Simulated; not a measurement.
Results of a calculation; reference values are marked as such.
U3+, 89 electrons, occupied as [Rn] 5f3. Level of theory: Dirac Kohn-Sham, PBE, spin-unpolarised, spherical densities, point nucleus; open shells are shared between the two j in proportion to 2j + 1; speed of light set to 685.18 atomic units (5 times the physical value, a model run) (a radial shooting solver on a logarithmic mesh with Libxc functionals).

Normalised radial functions P(r) = r R(r) (large component), r in bohr:

| r | 5d5/2 | 6s1/2 |
|---|---|---|
| 0.001141 | 0.0000 | 0.0342 |
| 0.001535 | 0.0000 | 0.0442 |
| 0.002063 | 0.0001 | 0.0562 |
| 0.002774 | 0.0002 | 0.0703 |
| 0.0037 | 0.0005 | 0.0850 |
| 0.004974 | 0.0012 | 0.0996 |
| 0.006688 | 0.0027 | 0.1101 |
| 0.008991 | 0.0061 | 0.1110 |
| 0.01209 | 0.0136 | 0.0948 |
| 0.01612 | 0.0285 | 0.0552 |
| 0.02168 | 0.0585 | -0.0132 |
| 0.02914 | 0.1135 | -0.0992 |
| 0.03918 | 0.2034 | -0.1690 |
| 0.05268 | 0.3271 | -0.1668 |
| 0.07083 | 0.4494 | -0.0487 |
| 0.09447 | 0.4820 | 0.1416 |
| 0.127 | 0.3072 | 0.2545 |
| 0.1708 | -0.1163 | 0.1058 |
| 0.2296 | -0.5789 | -0.2279 |
| 0.3087 | -0.6557 | -0.3387 |
| 0.415 | -0.1039 | 0.0316 |
| 0.5535 | 0.7273 | 0.4734 |
| 0.7442 | 1.2328 | 0.3600 |
| 1 | 1.0744 | -0.3265 |
| 1.345 | 0.5808 | -0.8837 |
| 1.808 | 0.1974 | -0.8585 |
| 2.431 | 0.0391 | -0.4681 |
| 3.243 | 0.0042 | -0.1522 |
| 4.36 | 0.0002 | -0.0254 |
| 5.862 | 0.0000 | -0.0018 |

5d5/2: eigenvalue -126.90 eV, 2 radial nodes at r = 0.159, 0.431 bohr, <r> = 0.880 bohr, 90 % of the charge inside 1.28 bohr. 6s1/2: eigenvalue -57.945 eV, 5 radial nodes at r = 0.0206, 0.0766, 0.188, 0.408, 0.881 bohr, <r> = 1.66 bohr, 90 % of the charge inside 2.35 bohr.

Time and hardware: the run behind this took 0.36 s (wall time) on one thread (processor not recorded).
